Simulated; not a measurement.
Ionisation ladder of zinc, from Zn I to Zn XXII. Each ion is in the ground configuration listed by NIST, and IE = E(next ion) - E(this ion). Method: Dirac Kohn-Sham, relativistic LDA (MacDonald-Vosko exchange, VWN5 correlation), spin-unpolarised, spherical densities, finite nucleus; open shells fill j = l - 1/2 first; Fermi nuclear charge, rms radius 3.9283 fm; computed with a radial shooting solver on a logarithmic mesh with Libxc functionals.

species,configuration,E (hartree),"IE, Delta-SCF (eV)",-e(HOMO) (eV),HOMO,"IE, NIST (eV)",kind,error (eV)
Zn I,[Ar] 3d10 4s2,-1791.80586,10.168,6.208,4s1/2,9.394,exp.,+0.774
Zn II,[Ar] 3d10 4s1,-1791.43218,18.737,14.320,4s1/2,17.964,exp.,+0.773
Zn III,[Ar] 3d10,-1790.74359,40.757,31.095,3d5/2,39.723,exp.,+1.034
Zn IV,[Ar] 3d9,-1789.24579,61.993,50.916,3d5/2,59.57,exp.,+2.420
Zn V,[Ar] 3d8,-1786.96758,85.806,73.497,3d5/2,83,semi-emp.,+3.206
Zn VI,[Ar] 3d7,-1783.81428,111.92,98.496,3d5/2,108,semi-emp.,+3.9
Zn VII,[Ar] 3d6,-1779.70145,140.13,125.69,3d5/2,134,semi-emp.,+6.2
Zn VIII,[Ar] 3d5,-1774.55164,170.32,154.91,3d5/2,174,semi-emp.,-3.6
Zn IX,[Ar] 3d4,-1768.29242,203.01,186.63,3d3/2,203,semi-emp.,0.0
Zn X,[Ar] 3d3,-1760.83196,236.95,219.69,3d3/2,238,theory,-1.1
Zn XI,[Ar] 3d2,-1752.12426,272.62,254.50,3d3/2,274.4,semi-emp.,-1.8
Zn XII,[Ar] 3d1,-1742.10579,309.95,291.01,3d3/2,311,semi-emp.,-0.8
Zn XIII,[Ar],-1730.71519,417.93,399.59,3p3/2,418,semi-emp.,+0.3
Zn XIV,[Ne] 3s2 3p5,-1715.35648,455.18,436.42,3p3/2,453.4,semi-emp.,+1.8
Zn XV,[Ne] 3s2 3p4,-1698.62894,493.23,474.07,3p3/2,491,semi-emp.,+2.6
Zn XVI,[Ne] 3s2 3p3,-1680.50321,532.01,512.50,3p3/2,540,semi-emp.,-8.0
Zn XVII,[Ne] 3s2 3p2,-1660.95211,576.69,556.69,3p1/2,578,semi-emp.,-1.1
Zn XVIII,[Ne] 3s2 3p1,-1639.75906,617.03,596.79,3p1/2,613,semi-emp.,+3.7
Zn XIX,[Ne] 3s2,-1617.08359,698.39,678.82,3s1/2,698,semi-emp.,+0.9
Zn XX,[Ne] 3s1,-1591.41810,736.28,717.82,3s1/2,737.37,semi-emp.,-1.1
Zn XXI,[Ne],-1564.36032,1845.6,1787.4,2p3/2,1847,semi-emp.,-1.2
Zn XXII,[He] 2s2 2p5,-1496.53634,1963.6,1904.2,2p3/2,1961,semi-emp.,+2.6

Reference values: NIST Atomic Spectra Database (exp. = measured, semi-emp. = semi-empirical, theory = theoretical value adopted there). Errors are taken from the NIST values before rounding. The ionisation energy per charge of the ion left behind rises most, in proportion, at Zn XXI ([Ne]), from 36.814 to 87.885 eV. Against the entries that are not theoretical the mean signed error is +1.4 % and the largest +8.2 %. Spin polarisation and multiplet splitting are left out, so open shells lie too high by an amount that depends on their filling.

Beside tabulated values, note that spin-unpolarised runs miss the spin-polarisation part of the exchange energy of open shells.

Time and hardware: 23 timed runs behind this took 0.05 to 0.13 s of wall time each (median 0.09 s), on one thread (processor not recorded).
